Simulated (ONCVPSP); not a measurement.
**Building the ONCV potential for H (LDA (Perdew-Wang 92), scalar-relativistic).**

| Property | Result |
| --- | --- |
| Element | H (Z = 1) |
| Generator | ONCVPSP 4.0.1 |
| Type | optimised norm-conserving Vanderbilt (ONCV) |
| Functional | LDA (Perdew-Wang 92) |
| Relativity | scalar-relativistic |
| Frozen core | none |
| Valence charge | 1 |
| Reference configuration | 1s1 |
| Partial waves | 1s: rc 1.00 bohr, ncon 4, nbas 7, qcut 7.7 1/bohr, local; p scattering state at 0.27 Ha: rc 1.00 bohr, ncon 4, nbas 8, qcut 6.5 1/bohr, 2 projectors, debl 1.3 Ha |
| Local potential | the s channel |
| Core correction | none |

All-electron outer shells of the reference configuration (LDA (PZ), scalar-relativistic, ld1.x):

| shell | level (eV) | outermost node (bohr) | outermost maximum (bohr) |
| --- | --- | --- | --- |
| 1s | -6.36 | – | 1.05 |

Results:

* Cutoffs needed: 18 Ha and 27 Ha (the cutoffs (Ha) at which the residual kinetic energy of the hardest occupied pseudo-wave falls to 1 and 0.1 mHa per electron)
* Ghost test: no bound ghost flagged; no localised positive-energy state flagged

Generation and tests took about 1.2 s on one core of a shared server CPU.
